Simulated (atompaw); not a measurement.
**Pseudopotential generation for silicon (Si): PAW (atompaw), PBE, scalar-relativistic.**

The input file (atompaw 4.2.0.5):

```
Si 14
GGA-PBE scalarrelativistic loggrid 1500 logderivrange -3 5 201
3 3 0 0 0 0
3 1 2
0 0 0
c
c
v
c
v
2
2.55 2.55 2.25 1.40
y
-0.35
n
y
0.7
n
y
-0.2
y
1.6
n
custom polynom vanderbiltortho sinc
bessel
1.55
1.55
2.45
2.45
2.55
2.55
PWSCFOUT
UPFDX 0.0125d0 UPFXMIN -7.d0 UPFZMESH 14.d0
END
```

Command:

```bash
atompaw < Si.input > Si.log
```

The program printed (summary file):

```
Completed calculations for Si (AE)

 Exchange-correlation type: GGA, Perdew-Burke-Ernzerhof

 Radial integration grid is logarithmic
 r0 =   5.6515946E-04 h =   7.9122324E-03   n =      1500 rmax =   8.0000000E+01

 Scalar relativistic calculation

 AEatom converged in  30 iterations
   nz     =  14.00
   delta  =       2.219708682931E-17

 All Electron Orbital energies:
  n  l      occupancy      energy
  1  0      2.0000000E+00 -1.3126400E+02
  2  0      2.0000000E+00 -1.0253096E+01
  3  0      2.0000000E+00 -7.9472925E-01
  2  1      6.0000000E+00 -7.0234712E+00
  3  1      2.0000000E+00 -2.9996295E-01

 Total energy
   Total                    :     -579.67368138932841

 ---
 Completed calculations for Si (SC)

 Exchange-correlation type: GGA, Perdew-Burke-Ernzerhof

 Radial integration grid is logarithmic
 r0 =   5.6515946E-04 h =   7.9122324E-03   n =      1500 rmax =   8.0000000E+01

 Scalar relativistic calculation

 SCatom converged in   1 iterations
   nz     =  14.00
   delta  =       1.698796654953E-18

 Valence Electron Orbital energies:
  n  l      occupancy      energy
   3  0      2.0000000E+00 -7.9472925E-01
   3  1      2.0000000E+00 -2.9996295E-01

 Total energy
   Total                    :     -579.67368138939037
   Valence                  :      -46.32758577969085

 PAW parameters:
       lmax =            2
         rc =    2.5599606003494926
        irc =         1065
   rc_shape =    2.5599606003494926
    rc_vloc =    2.2554879937878347
    rc_core =    1.4028139122849836
   Vloc: truncated form - Vps(r)=A.sin(qr)/r for r<rc
   Projector type: polynomial pseudization + Vanderbilt ortho.
   Sinc^2 compensation charge shape zeroed at rc

 Number of basis functions     6
 No.   n  nodes  l      Energy         Cp coeff         Occ
  1    3    2    0   -0.7947292E+00  0.1709681E+02  0.2000000E+01
  2  999    3    0   -0.3500000E+00  0.1287282E+02  0.0000000E+00
  3    3    1    1   -0.2999630E+00  0.2649879E+03  0.2000000E+01
  4  999    2    1    0.7000000E+00  0.8853898E+01  0.0000000E+00
  5  999    0    2   -0.2000000E+00  0.2310148E+03  0.0000000E+00
  6  999    1    2    0.1600000E+01  0.5820456E+01  0.0000000E+00

 Eigenvalues of overlap operator (in the basis of projectors):
    1        7.00766220E-02
    2        1.95168008E-01
    3        2.03649519E-01
    4        9.26758390E+01
    5        1.59536160E+02
    6        1.35575100E+03

 Orbital leakage outside PAW augmentation regions
   orb  is_core?  %out_of_sphere
   1 0    T           0.00
   2 0    T           0.00
   3 0    F          27.61
   2 1    T           0.00
   3 1    F          50.68

 Summary of PAW energies
   Total valence energy     :    -46.32758994695984
   Smooth energy            :      2.29059414818511
   One center               :    -48.61818409514495
   Smooth kinetic           :      2.78231880416080
   Vloc energy              :      0.51082245858924
   Smooth exch-corr         :     -2.89202813333102
   One-center xc            :    -38.40531673397290
```

The run took about 1.7 s on one core of a shared server CPU.
